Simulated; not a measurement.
**Relative stability**

The two ends of one reaction step of CH7ClOSi, singlet (PBE0-D4/def2-TZVP).

A:

Si1  (-0.221, -0.638, -1.056)
Cl2  (1.424, 0.515, -1.596)
H3  (-0.268, -1.746, -2.041)
H4  (-1.415, 0.224, -1.226)
C5  (-0.023, -1.246, 0.681)
H6  (0.765, 2.026, 0.314)
O7  (0.145, 2.130, 1.044)
H8  (0.893, -1.831, 0.788)
H9  (-0.872, -1.883, 0.946)
H10  (0.008, -0.397, 1.367)
H11  (-0.435, 2.847, 0.779)
(Å)

B:

```
11
angstrom
Si -1.0312 -0.0064 -0.3269
Cl 2.9548 1.2737 0.2934
H -1.4822 -0.4850 -1.6623
H -2.2363 0.3948 0.4496
C -0.0271 -1.2812 0.5623
H 1.7030 1.3415 -0.0627
O -0.0362 1.3190 -0.5224
H 0.8588 -1.5530 -0.0157
H -0.6220 -2.1836 0.7246
H 0.3031 -0.9087 1.5345
H -0.3845 2.0890 -0.9744
```

Computed with an electronic-structure code (basis: def2-TZVPP); correlated methods freeze the cores. B3LYP uses VWN-RPA correlation.

(1) Which structure is lower at CCSD(T), and by how much? (Judge from chemistry; the value comes from the calculation.)

(2) Do the other methods give the same order? (A judgement: the text doesn't fix the answer.)

No T1 diagnostic of these runs exceeds 0.010.

## Answers

(1) By the calculation: B, by 1.4 kJ/mol (electronic energy, against the other); a gap this small isn't resolved in one triple-zeta basis. By their contacts, A is a complex of CH₅ClSi ([CH3][SiH2][Cl]) + H₂O and B is a complex of CH₆OSi ([CH3][SiH2][OH]) + HCl.

(2) By the calculation: Not all: PBE-D4, r2SCAN-D4, B97M-V, PBE0-D4, r2SCAN0-D4, wB97X-V, wB97M-V, PBE-QIDH give the other order.

```json
{"method": "SPW92", "E(B) − E(A) (kJ/mol)": "-5.9"}
{"method": "PBE-D4", "E(B) − E(A) (kJ/mol)": "4.5"}
{"method": "BLYP-D4", "E(B) − E(A) (kJ/mol)": "-2.3"}
{"method": "r2SCAN-D4", "E(B) − E(A) (kJ/mol)": "0.4"}
{"method": "B97M-V", "E(B) − E(A) (kJ/mol)": "0.4"}
{"method": "PBE0-D4", "E(B) − E(A) (kJ/mol)": "4.6"}
{"method": "B3LYP-D4", "E(B) − E(A) (kJ/mol)": "-2.1"}
{"method": "r2SCAN0-D4", "E(B) − E(A) (kJ/mol)": "1.5"}
{"method": "BHLYP-D4", "E(B) − E(A) (kJ/mol)": "-2.2"}
{"method": "CAM-B3LYP-D4", "E(B) − E(A) (kJ/mol)": "-6.5"}
{"method": "wB97X-V", "E(B) − E(A) (kJ/mol)": "1.4"}
{"method": "wB97M-V", "E(B) − E(A) (kJ/mol)": "2.9"}
{"method": "B2PLYP", "E(B) − E(A) (kJ/mol)": "-3.0"}
{"method": "PBE-QIDH", "E(B) − E(A) (kJ/mol)": "2.3"}
{"method": "RPA on PBE", "E(B) − E(A) (kJ/mol)": "-2.6"}
{"method": "HF", "E(B) − E(A) (kJ/mol)": "-2.0"}
{"method": "MP2", "E(B) − E(A) (kJ/mol)": "0.0"}
{"method": "CCSD", "E(B) − E(A) (kJ/mol)": "-2.0"}
{"method": "CCSD(T)", "E(B) − E(A) (kJ/mol)": "-1.4"}
```

Labels in which every atom is bracketed show which atoms are joined, not bond orders.

For scale, one of the runs: CCSD(T)/def2-TZVPP, 244 basis functions, launched by `dft run in.yaml --threads 4 --pin off --events-out ev --progress --plain --max-ram 9574MiB`. The run took 2.1 min on 4 CPU threads of an Arm Neoverse V1 (shared host), with 4.7 GiB of host memory at its peak.
